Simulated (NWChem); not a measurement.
|  | SMILES | formula | geometry optimised at |
|---|---|---|---|
| A | B(C)(O)S | CH5BOS | B3LYP/6-31G* (spherical d) |
| B | [SiH3][O][Mg][Cl] | MgSiH3OCl | PBE-D3(BJ)/def2-SVP |
| C | [OH][GeH2][SiH3] | GeSiH6O | PBE0/def2-SVP |
| D | FB(OC)O | CH4BFO2 | PBE0/def2-SVP |

Task: Rank by lowest singlet excitation energy, lowest first, as NWChem gives it at B3LYP/6-31G*, full TDDFT. Flexible species stand in one conformer each, which need not be the lowest.

Result: B (4.92 eV), C (5.85 eV), A (6.82 eV), D (8.88 eV)
